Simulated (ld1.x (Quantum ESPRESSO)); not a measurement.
**Building the PAW potential for K (Z = 19) (LDA (PZ), scalar-relativistic).**

* Element: potassium (K)
* Generator: ld1.x (Quantum ESPRESSO) 7.5
* Type: PAW
* Functional: LDA (PZ)
* Relativity: scalar-relativistic
* Frozen core: [Ne]
* Valence charge: 9
* Reference configuration: 3s2 3p6 4s1 4p0
* Partial waves: 3s (bound): rcut 1.95, rcutus 2.45 bohr; 4s (bound): rcut 1.95, rcutus 2.45 bohr; 3p (bound): rcut 2.30, rcutus 2.70 bohr; 4p (bound, empty): rcut 2.30, rcutus 2.70 bohr; 3d channel at 0.2 Ry: rcut 1.60, rcutus 2.05 bohr; 3d channel at 2 Ry: rcut 1.60, rcutus 2.05 bohr
* Local potential: all-electron potential smoothed inside 1.65 bohr (lloc = -2)
* Core correction: a·sin(br)/r model core, default radius (ld1.x builds one for every PAW set, though the input has nlcc=.false.)
* Augmentation charge: GAUSS, radius 1.45 bohr

Calculated quality:

* Configuration tests: test run stopped at test 4 of 7 (negative rho)
* Lowest eigenvalue of the overlap operator: -0.01 (p channel); it is negative, so in a basis up to 400 Ry S is not positive definite and the file is unfit for use

The ghost test of this file was not conclusive. Its overlap operator is not positive definite in a basis up to 400 Ry (lowest eigenvalue p -0.01), so the file is unfit for use: the generalised eigenproblem breaks down once the basis is large enough, and its test numbers describe a broken file.

Generation and tests took about 1.2 s on one core of a shared server CPU.
